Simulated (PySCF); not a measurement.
**¹⁷O chemical shifts**

- geometry from GFN2-xTB
- shieldings: GIAO PBE0/pcSseg-1
- program: PySCF 2.14
- equivalent nuclei averaged, gas phase, relativity neglected, one conformer

Shieldings were converted by a linear fit to measured shifts: ¹⁷O (scatter 10.7 ppm rms, 12.2 ppm with the 3 outliers that the fit left out vs liquid water, solution or neat liquid). Occasional misses reach two or three times the rms, and more in compound classes unlike the fitted ones.

Task: Give the ¹⁷O shifts of `COc1ccc(C2CC2)o1`, `CCCc1ccoc(=O)c1`, `O[Si@H]1CCC[SiH2]1`, `C#CC(=O)CC(=C)COC`, `F[C@@H]1C[C@]12CO[C@H]2F`.

Result: 
```json
{"compound": "[CH3:1][O:2][c:3]1[cH:4][cH:5][c:6]([CH:7]2[CH2:8][CH2:9]2)[o:10]1", "environment": "O10: aromatic ring oxygen", "δ (ppm)": "226.1"}
{"compound": "[CH3:1][O:2][c:3]1[cH:4][cH:5][c:6]([CH:7]2[CH2:8][CH2:9]2)[o:10]1", "environment": "O2: ether oxygen", "δ (ppm)": "52.6"}
{"compound": "[CH3:1][CH2:2][CH2:3][c:4]1[cH:5][cH:6][o:7][c:8](=[O:9])[cH:10]1", "environment": "O9: carbonyl oxygen", "δ (ppm)": "341.9"}
{"compound": "[CH3:1][CH2:2][CH2:3][c:4]1[cH:5][cH:6][o:7][c:8](=[O:9])[cH:10]1", "environment": "O7: ring oxygen", "δ (ppm)": "237.9"}
{"compound": "O[Si@H]1CCC[SiH2]1", "environment": "oxygen bonded to Si, H", "δ (ppm)": "-23.7"}
{"compound": "[CH:1]#[C:2][C:3](=[O:4])[CH2:5][C:6](=[CH2:7])[CH2:8][O:9][CH3:10]", "environment": "O4: ketone oxygen", "δ (ppm)": "587.9"}
{"compound": "[CH:1]#[C:2][C:3](=[O:4])[CH2:5][C:6](=[CH2:7])[CH2:8][O:9][CH3:10]", "environment": "O9: ether oxygen", "δ (ppm)": "-18.5"}
{"compound": "F[C@@H]1C[C@]12CO[C@H]2F", "environment": "ether oxygen", "δ (ppm)": "49.7"}
```

Task: Order these by ¹⁷O shift, lowest first.
A. FC(F)/C=C/[C@@H]1CO1
B. FC1=C[C@@H](F)CCO1
C. F/C=C\O[SiH2]CC(F)(F)F
D. C=CC1(C=C)C[C@H]1C(=O)Cl

Result: A (-17.6 ppm, ether oxygen), C (38.0 ppm, oxygen bonded to C, Si), B (84.5 ppm, ether oxygen), D (476.0 ppm, carbonyl oxygen).

Cost: 9 timed runs behind this (PBE0/pcSseg-1 NMR shielding; inputs of 14 to 20 atoms) took 20 to 49 s of wall time each (median 39 s), on one thread of various AMD EPYC and Arm Neoverse processors (where recorded). Some hosts were shared with other jobs, which can slow a run.
